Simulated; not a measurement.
Reactions of C2H10GeSi, SMILES `C[CH2][GeH2][SiH3]`.

Gas-phase electronic energies from the program, PBE0-D4/def2-TZVP geometries. CCSD(T)/CBS adds triple-zeta CCSD(T) − MP2 to the extrapolated MP2 energy (def2 sets, frozen cores). This one scheme is used for every species. DFT in def2-TZVPP. For Ge outer-core shells are correlated without core-valence functions, which leaves a few kJ/mol of doubt a bond. Scalar relativity is left out up to krypton. Each species was taken in one conformer, which may not be the lowest.

```tsv
reaction	B2PLYP (kcal/mol)	ωB97M-V (kcal/mol)	HF/CBS(def2) (kcal/mol)	PBE0-D4 (kcal/mol)
`C[CH2][GeH2][SiH3]` → `CC[SiH3]` + `[GeH2]`	39.4	39.2	32.0	44.9
`C[CH2][GeH2][SiH3]` → `C[SiH](C)[GeH3]`	-14.8	-15.8	-14.0	-15.4
`C[CH2][GeH2][SiH3]` + H₂ → `[SiH3][GeH3]` + `CC`	-11.7	-10.3	-17.3	-10.3
`C[CH2][GeH2][SiH3]` + CH₃SH → `CCSC` + `[SiH3][GeH3]`	4.5	4.3	3.8	4.2
`C[CH2][GeH2][SiH3]` + `O[SiH3]` → `[SiH3]O[SiH3]` + `C[CH2][GeH3]`	-22.1	-21.0	-29.0	-17.2
```

Give the CCSD(T)/CBS values in the same order. (An estimate is asked.)

The calculation gave: 42.9, -14.4, -8.9, 5.1, -20.6 kcal/mol.

Largest T1 diagnostic: 0.012, for `[SiH3][GeH3]`.

Wall-clock times of runs on species here: PBE0-D4/def2-TZVP vibrational analysis (10 runs), 0.15 s to 2.1 min each. They ran on 2 to 4 threads of various Arm Neoverse and Intel Xeon processors (where recorded). Some shared hosts; development build.
